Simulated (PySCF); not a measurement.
**Spinor energies of Cm⁶⁸⁺ (curium, charge +68)**

Start: [Ar] 3d10. Calculated with PySCF 2.14 in an uncontracted even-tempered set (15 s from 24 bohr⁻², ratio 2.8; 13 p from 31 bohr⁻², ratio 2.8; 8 d from 31 bohr⁻², ratio 2.8; 3 f from 110 bohr⁻², ratio 3): generalised Hartree-Fock with the X2C-1e Hamiltonian and a Gaussian nucleus; one run each with spin-orbit coupling (SO) switched off, then screened by Boettger's factors.

| spinor shell | electrons | ε, spin-free (eV) | ε, screened SO (eV) | weight of nominal j (screened SO) | rms radius, screened SO (bohr) |
| --- | --- | --- | --- | --- | --- |
| 1s1/2 | 2 | -133666.9 | -133570.3 | 1.000 | 0.0143 |
| 2s1/2 | 2 | -29183.6 | -29154.9 | 1.000 | 0.0578 |
| 2p1/2 | 2 | -24764.6 | -28314.7 | 1.000 | 0.0482 |
| 2p3/2 | 4 | -24764.6 | -23549.7 | 1.000 | 0.0582 |
| 3s1/2 | 2 | -10611.5 | -10603.7 | 1.000 | 0.145 |
| 3p1/2 | 2 | -9361.3 | -10235.1 | 1.000 | 0.138 |
| 3p3/2 | 4 | -9361.3 | -9053.0 | 1.000 | 0.157 |
| 3d3/2 | 4 | -8372.5 | -8514.1 | 1.000 | 0.134 |
| 3d5/2 | 6 | -8372.5 | -8277.3 | 1.000 | 0.139 |

```
   quantity     spin-free   screened SO
E (hartree)  -26900.80903  -27009.70050
        M_J             0             0
       ⟨J²⟩         0.000         0.000
       ⟨L²⟩         0.000         0.209
       ⟨S²⟩         0.000         0.209
```

Breit and QED terms are absent; they matter most for the inner s and p1/2 levels.

Densities and radii are taken from the X2C orbitals without a picture-change correction, which distorts them close to the nucleus.

Without spin-orbit coupling the j labels of p, d and f shells carry no meaning; the spin-free column gives the mean over the occupied spinors of each nl shell.
